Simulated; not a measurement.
All-electron atom: Po+ in [Xe] 4f13 5d10 6s2 6p4 (not the ground configuration).

All-electron calculation, non-relativistic Kohn-Sham, PBE, spin-polarised, spherical densities, point nucleus; open shells are filled with parallel spins first (spin-orbit coupling, left out, can overturn this in heavy ions); relativity is left out, which matters for an element this heavy. Program: a radial shooting solver on a logarithmic mesh with Libxc functionals.

Energy parts (hartree):
total: -20672.5192
kinetic: 20667.8952
electron-nucleus: -49081.4717
Hartree: 8116.3838
exchange-correlation: -375.3265

Orbitals (lengths in bohr, moments of r in powers of bohr; <r^-3> diverges for s and p1/2):
1s up: occ. 1; eigenvalue (hartree) -3054.186; <r^2> 0.0004336
1s down: occ. 1; eigenvalue (hartree) -3054.184; <r^2> 0.0004336
2s up: occ. 1; eigenvalue (hartree) -518.7996; <r^2> 0.006710
2s down: occ. 1; eigenvalue (hartree) -518.7966; <r^2> 0.006710
2p up: occ. 3; eigenvalue (hartree) -500.1321; <r^-3> 21150; <r^2> 0.004940
2p down: occ. 3; eigenvalue (hartree) -500.1295; <r^-3> 21150; <r^2> 0.004940
3s up: occ. 1; eigenvalue (hartree) -126.1907; <r^2> 0.04107
3s down: occ. 1; eigenvalue (hartree) -126.1456; <r^2> 0.04106
3p up: occ. 3; eigenvalue (hartree) -117.2620; <r^-3> 4680; <r^2> 0.03767
3p down: occ. 3; eigenvalue (hartree) -117.2211; <r^-3> 4681; <r^2> 0.03766
3d up: occ. 5; eigenvalue (hartree) -100.5911; <r^-3> 841.0; <r^2> 0.02881
3d down: occ. 5; eigenvalue (hartree) -100.5619; <r^-3> 841.3; <r^2> 0.02879
4s up: occ. 1; eigenvalue (hartree) -29.61630; <r^2> 0.1906
4s down: occ. 1; eigenvalue (hartree) -29.56555; <r^2> 0.1907
4p up: occ. 3; eigenvalue (hartree) -25.65201; <r^-3> 1156; <r^2> 0.1934
4p down: occ. 3; eigenvalue (hartree) -25.60123; <r^-3> 1155; <r^2> 0.1935
4d up: occ. 5; eigenvalue (hartree) -18.32054; <r^-3> 187.3; <r^2> 0.1976
4d down: occ. 5; eigenvalue (hartree) -18.26906; <r^-3> 187.0; <r^2> 0.1978
4f up: occ. 7; eigenvalue (hartree) -8.34925; <r^-3> 44.60; <r^2> 0.2026
4f down: occ. 6; eigenvalue (hartree) -8.29369; <r^-3> 44.53; <r^2> 0.2031
5s up: occ. 1; eigenvalue (hartree) -5.71007; <r^2> 0.8823
5s down: occ. 1; eigenvalue (hartree) -5.69493; <r^2> 0.8834
5p up: occ. 3; eigenvalue (hartree) -4.30687; <r^-3> 237.6; <r^2> 0.9973
5p down: occ. 3; eigenvalue (hartree) -4.29314; <r^-3> 236.8; <r^2> 0.9979
5d up: occ. 5; eigenvalue (hartree) -1.96243; <r^-3> 28.71; <r^2> 1.418
5d down: occ. 5; eigenvalue (hartree) -1.94858; <r^-3> 28.74; <r^2> 1.410
6s up: occ. 1; eigenvalue (hartree) -0.86409; <r^2> 5.286
6s down: occ. 1; eigenvalue (hartree) -0.81571; <r^2> 5.282
6p up: occ. 3; eigenvalue (hartree) -0.54973; <r^-3> 27.40; <r^2> 7.257
6p down: occ. 1; eigenvalue (hartree) -0.50028; <r^-3> 27.28; <r^2> 7.447

The highest occupied level is 6p down at -13.613 eV. The density falls to 0.001 e/bohr^3 at r = 4.42 bohr. The electron density at the nucleus is 4.264e+05 e/bohr^3. Summed over all electrons, <r^2> = 68.47 bohr^2, which gives a Langevin (diamagnetic) susceptibility term of -54.2 x 10^-6 cm^3/mol. Spin moment in Bohr magnetons: 3.

Run time: the calculation behind this took 0.19 s of wall time on one thread (processor not recorded).
